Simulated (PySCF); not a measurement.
## SiGeOF4

SiGeOF4 is a germylene (divalent Ge1, bonded to 1 F + 1 O), neutral, singlet. The structure, one conformer, was relaxed in the gas phase by PBE0-D3(BJ)/def2-SVP. No frequency run checks that it is a minimum.

SMILES: [F][Ge][O][Si](F)(F)F

Coordinates in Å:
```
Ge1     2.364   -0.232    0.091
F2      1.933    1.452    0.331
O3      0.678   -0.841   -0.051
Si4    -0.831   -0.249   -0.086
F5     -1.863   -1.419   -0.416
F6     -0.999    0.870   -1.210
F7     -1.251    0.384    1.317
```

Shieldings: GIAO PBE0/pcSseg-2. Shifts are against computed references at the same level: Si TMS (σ 341.3 ppm). Core levels by delta-SCF with SCAN, pcX-2 on the ionised atom and pcseg-1 elsewhere, spin-free X2C (2p3/2 is the spin-free 2p value less a third of a first-order spin-orbit splitting); from the vacuum level, for chosen atoms.

Q: Give the NMR and core-level values of the distinct atoms.

A: 
```csv
atoms,bonded to,σ (ppm),δ (ppm),core level (eV)
Ge1,1 F + 1 O,1377.9,-,-
F2,1 Ge,112.8,-,1s 691.84
O3,1 Ge + 1 Si,120.3,-,1s 538.90
Si4,3 F + 1 O,447.6,-106.3,2p3/2 110.54
F5,1 Si,339.4,-,1s 693.43
F6,1 Si,331.8,-,1s 693.47
F7,1 Si,332.8,-,-
```

Values are those of this one static structure; atoms that internal rotation interchanges would show their mean in an NMR spectrum.

Q: By CAM-B3LYP/def2-SVPD (TDDFT singlets, Tamm-Dancoff triplets, ionisation by delta-SCF), where does absorption start, and what does vertical ionisation take?

A: The lowest singlet lies at 5.58 eV (f 0.105), the strongest of the first 6 at 8.37 eV (f 0.266), the lowest triplet at 3.73 eV; vertical ionisation takes 12.03 eV.

Shieldings and excitations lack spin-orbit coupling, which matters at and next to atoms heavier than Zn.

Timing: 3 timed runs behind this (inputs of 7 atoms) took 23 to 66 s of wall time each, on one thread of AMD EPYC 7R43. For example: PBE0/pcSseg-2 NMR shielding, 55 s; TDDFT CAM-B3LYP/def2-SVPD, 66 s. The times give a sense of scale, and aren't a controlled comparison. The hosts were shared with other jobs, which can slow a run.
